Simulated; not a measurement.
Values are calculated unless marked as measured or tabulated.
Q: Hs1.1+, configuration [Rn] 5f14 6d5 7s1.9 (fractional occupations, a model configuration). Code: a radial shooting solver on a logarithmic mesh with Libxc functionals. Model: scalar-relativistic Kohn-Sham, r2SCAN, spin-unpolarised, spherical densities, finite nucleus; meta-GGA in the generalised Kohn-Sham scheme; Fermi nuclear charge, rms radius 5.97 fm (estimated from 0.836 A^(1/3) + 0.57 fm). Some entries of the table are withheld. Estimate them.

orbital,occ.,eigenvalue (hartree),r(max) (bohr)
1s,2,-6405.858,(1)
2s,2,-1282.804,0.03681
2p,6,-988.3479,0.03346
3s,2,-341.0669,0.1059
3p,6,-261.8630,0.1132
3d,10,-209.8046,0.09364
4s,2,-95.82427,0.2348
4p,6,-70.10096,(2)
4d,10,-50.17952,0.2621
4f,14,-31.14512,0.2222
5s,2,-24.09012,0.4718
5p,6,-15.69770,0.5351
5d,10,-8.57438,0.5903
6s,2,-4.31301,0.9553
6p,6,-2.17571,1.160
5f,14,-2.01326,0.6684
7s,1.9,-0.61353,2.280
6d,5,-0.55653,1.562

A: 
(1) 1s r(max) (bohr): 0.005801
(2) 4p r(max) (bohr): 0.2595

Cost: the calculation behind this needed 0.17 s of wall time on one thread (processor not recorded).
